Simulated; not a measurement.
The numbers below are computed, except where a source is named.
Dynamic dipole polarisability and lines of the actinium ion Ac+, [Rn] 7s2. Level of theory: scalar-relativistic Kohn-Sham, exchange-only LDA, spin-unpolarised, spherical densities, finite nucleus; Fermi nuclear charge, rms radius of each element as measured or else 0.836 A^(1/3) + 0.57 fm (a radial shooting solver on a logarithmic mesh with Libxc functionals). Time-dependent linear response with the Hartree and adiabatic exchange-only LDA kernel, continuum included through the Sternheimer equations, no spin-orbit coupling, so fine structure and intercombination lines are absent. Lines are the poles of the dipole polarisability below minus the highest occupied eigenvalue, found on a grid refined at the orbital gaps; the lowest seven at most are given, and weak or close lines can be missed. The first line takes the name of the lowest orbital gap if no other gap lies below it; otherwise a line is named after a gap within 0.6 % of it, if that gap stands alone.

| photon energy (eV) | alpha (bohr^3) |
|---|---|
| 0 | 100.4 |
| 0.140 | 100.5 |
| 0.700 | 102.8 |
| 1.259 | 108.8 |
| 1.819 | 119.8 |
| 2.379 | 139.6 |
| 2.939 | 178.1 |
| 3.498 | 273.1 |
| 4.058 | 804.3 |
| 4.618 | -578.2 |
| 5.177 | -185.1 |
| 5.737 | -99.32 |
| 6.297 | -59.71 |
| 6.857 | 23.26 |
| 7.416 | -36.90 |
| 7.976 | -157.6 |

Lines (eV, oscillator strength): 4.306 (287.9 nm, 7s-7p), f = 2.22; 6.909 (179.5 nm, 7s-8p), f = 0.0663; 7.656 (162.0 nm, 7s-9p), f = 0.0119; 7.974 (155.5 nm, unassigned), f = 0.00436. Higher lines, where found, are left out when the end of the mesh affects them. Those listed give 89 % of the static polarisability (sum of f/w^2). Orbital energy gaps for comparison: 7s-7p 3.611 eV; 7s-8p 6.882 eV; 7s-9p 7.649 eV. At laser wavelengths: 1550 nm 103.6, 1064 nm 107.5, 780 nm 114.5, 532 nm 137.4, 355 nm 271.4, 266 nm -503.4, 193 nm -52.54 bohr^3.

Timing: the run behind this took 13 s on one thread (processor not recorded).
